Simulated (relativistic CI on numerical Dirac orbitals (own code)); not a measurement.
**Electric-dipole transitions in Cm²⁰⁺**

Method of calculation: Dirac-Coulomb-Breit CI, orbitals from a KLI potential per configuration, model QED (radiative potential, 1s self-energy scaled to tabulated hydrogen-like ionisation energies), unscaled Slater integrals (own radial code, finite nucleus).

Configurations in the expansion (outside the closed core [Kr] 4d10): 4f14 5s2 5p6 5d8, 4f14 5s2 5p6 5d7 5f, 4f14 5s2 5p5 5d9, 4f14 5s2 5p6 5d7 6s, 4f14 5s2 5p6 5d7 5g, 4f14 5s 5p6 5d9, 4f14 5s2 5p6 5d7 6p, 4f14 5s2 5p5 5d8 5f, 4f14 5s2 5p6 5d6 5f 6s, 4f14 5s2 5p6 5d6 6s 6p, 4f14 5s2 5p6 5d7 6d, 4f14 5s2 5p5 5d8 5g, 4f14 5p6 5d10, 4f14 5s 5p6 5d8 5f, 4f14 5s2 5p5 5d8 6s, 4f14 5s2 5p6 5d7 6f, 4f14 5s2 5p6 5d7 7p, 4f14 5s2 5p6 5d6 5g 6p, 4f14 5s2 5p6 5d7 8p, 4f13 5s2 5p6 5d9, 4f14 5s2 5p6 5d6 6s2, 4f14 5s2 5p6 5d5 5f 6s2, 4f14 5s2 5p6 5d5 5g 6s2, 4f14 5s2 5p6 5d5 6s2 6p, 4f14 5p6 5d9 6s, 4f14 5p5 5d10 6s. Double excitations out of closed p, d and f shells are left out; levels of such configurations are missing from the list, as are those of other unlisted configurations, and high levels can miss mixing partners. These lack a partner that the ground configuration has and come out too high: 4f14 5s2 5p5 5d8 5f, 4f14 5s2 5p5 5d8 5g.

| λ vac (nm) | Lower | Upper | A (s⁻¹) | log gf | S velocity/length |
| --- | --- | --- | --- | --- | --- |
| 6.0604 | 4f14 5s2 5p6 5d8 1G_4 [7] | 4f14 5s2 5p5 5d9 1F°_3 [373] | 3.14e+12 | 1.08 | 0.86 |
| 6.2490 | 4f14 5s2 5p6 5d8 3F_2 [8] | 4f14 5s2 5p5 5d9 3F°_2 [381] | 3.20e+12 | 0.97 | 0.82 |
| 7.0618 | 4f14 5s2 5p6 5d8 3F_4 [1] | 4f14 5s2 5p6 5d7 6p 3F°_4 [281] | 1.01e+12 | 0.83 | 0.79 |
| 7.1518 | 4f14 5s2 5p6 5d8 1D_2 [2] | 4f14 5s2 5p6 5d7 6p 3D°_3 [280] | 1.03e+12 | 0.74 | 0.75 |
| 7.2156 | 4f14 5s2 5p6 5d8 1D_2 [2] | 4f14 5s2 5p6 5d7 5f 3P°_2 [272] | 2.47e+12 | 0.98 | 0.70 |
| 7.2282 | 4f14 5s2 5p6 5d8 3F_4 [1] | 4f14 5s2 5p6 5d7 5f 3G°_5 [261] | 4.98e+12 | 1.63 | 0.71 |
| 7.2365 | 4f14 5s2 5p6 5d8 1D_2 [2] | 4f14 5s2 5p6 5d7 5f 1F°_3 [270] | 3.59e+12 | 1.30 | 0.68 |
| 7.2416 | 4f14 5s2 5p6 5d8 3F_4 [1] | 4f14 5s2 5p6 5d7 5f 3D°_3 [260] | 2.70e+12 | 1.17 | 0.68 |
| 7.2443 | 4f14 5s2 5p6 5d8 3F_3 [4] | 4f14 5s2 5p6 5d7 5f 3D°_2 [300] | 1.60e+12 | 0.80 | 0.67 |
| 7.2444 | 4f14 5s2 5p6 5d8 1D_2 [2] | 4f14 5s2 5p6 5d7 5f 1D°_2 [269] | 2.51e+12 | 0.99 | 0.69 |
| 7.2464 | 4f14 5s2 5p6 5d8 3F_3 [4] | 4f14 5s2 5p6 5d7 5f 3F°_3 [299] | 2.43e+12 | 1.13 | 0.67 |
| 7.2534 | 4f14 5s2 5p6 5d8 3F_4 [1] | 4f14 5s2 5p6 5d7 5f 3D°_3 [259] | 1.19e+12 | 0.82 | 0.66 |
| 7.2542 | 4f14 5s2 5p6 5d8 1G_4 [7] | 4f14 5s2 5p6 5d7 5f 1H°_5 [309] | 4.88e+12 | 1.63 | 0.72 |
| 7.2712 | 4f14 5s2 5p6 5d8 3F_4 [1] | 4f14 5s2 5p6 5d7 5f 3F°_4 [258] | 4.27e+12 | 1.48 | 0.66 |
| 7.2716 | 4f14 5s2 5p6 5d8 3F_3 [4] | 4f14 5s2 5p6 5d7 5f 3G°_4 [297] | 4.95e+12 | 1.55 | 0.71 |
| 7.2743 | 4f14 5s2 5p6 5d8 3P_1 [6] | 4f14 5s2 5p6 5d7 5f 3D°_1 [306] | 3.10e+12 | 0.87 | 0.68 |
| 7.2909 | 4f14 5s2 5p6 5d8 3P_2 [5] | 4f14 5s2 5p6 5d7 5f 3D°_3 [302] | 3.76e+12 | 1.32 | 0.68 |
| 7.3020 | 4f14 5s2 5p6 5d8 1D_2 [2] | 4f14 5s2 5p6 5d7 5f 1P°_1 [262] | 3.00e+12 | 0.86 | 0.64 |
| 7.3288 | 4f14 5s2 5p6 5d8 3F_2 [8] | 4f14 5s2 5p6 5d7 5f 3G°_3 [341] | 4.55e+12 | 1.41 | 0.69 |
| 7.3333 | 4f14 5s2 5p6 5d8 1G_4 [7] | 4f14 5s2 5p6 5d7 5f 1G°_4 [303] | 4.10e+12 | 1.47 | 0.62 |

Terms are leading LS components. Brackets give the number of a level in order of energy, since labels repeat. The list gives strong lines, with weight on those to low levels, among the lowest 400 of 6944 levels, so that lines to higher ones, which can be the strongest, are missing. Levels whose partners in the same complex of configurations lie outside the list can be far off, and so can their lines. Rates are taken at the computed energies, electric ones in the length gauge. A velocity-to-length ratio far from 1 marks an uncertain rate.

At this charge energies of transitions that change n are usually good to better than 1 %, and those within a shell (Δn = 0) to a few per cent. Terms inside the open d or f shell come out 10 to 20 % too wide with unscaled integrals.

LS names give the leading component of a level, which can be under half, so a name can repeat, a term be missing and a line seem to break the LS rules.

The calculation behind this needed 13 s of wall time on one thread of Arm Neoverse V2. The host was shared, so the time is rough.
